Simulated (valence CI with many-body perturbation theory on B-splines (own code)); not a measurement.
## Ac XVIII: key properties

Method: configuration interaction combined with many-body perturbation theory (CI+MBPT): four valence electrons over a frozen Dirac-Fock core [Xe] 4f14, a basis of 7 s, 7 p, 8 d, 6 f, 4 g, 1 h functions for each j, with the one-electron correlation potential Σ1, the two-electron term Σ2, the three-electron term Σ3, Breit, model QED; selected CI, second order for the rest, scaled by the run's own slope (own B-spline code, finite nucleus).

No measured spectrum was set against this ion. As an estimate, terms of the open shell hold to 2 to 4 % of their energy, and close levels can change places. Excitations out of the core, of the other parity, are not computed and may begin above about 68.6 eV (a cautious bound); beyond it only levels of the ground parity were kept, without lifetimes.

Levels are named by their leading jj configuration (3d3/2^4 stands for four electrons in 3d with j = 3/2), which in mixed levels can hold well under half, so a name can repeat and another be missing.

Rates and lifetimes use the calculated energies. Strong lines usually hold to 10 to 20 %, long lifetimes can be off by a factor of two.

**Question.** What is the ground level?

**Answer.** (5d3/2^4) J=0, composition 56 % 5d4 3P + 32 % 5d4 5D + 11 % 5d4 1S.

**Question.** How well does LS coupling describe the low levels?

**Answer.** Among the lowest 20 levels the leading LS term, summed over configurations, holds 47 % on average. For single configurations the figures are 47 % in LS and 91 % in jj coupling. Terms mix most in the J = 4 level at 8.49 eV, where the leading one holds 29 %.

**Question.** What is the ionisation energy?

**Answer.** 390.98 eV; NIST lists 390 ± 3 eV (theoretical).

Time and hardware: the calculation behind this took 5.2 min (wall time) on one thread of Intel Xeon at 2.3 GHz. The host was shared with other jobs.
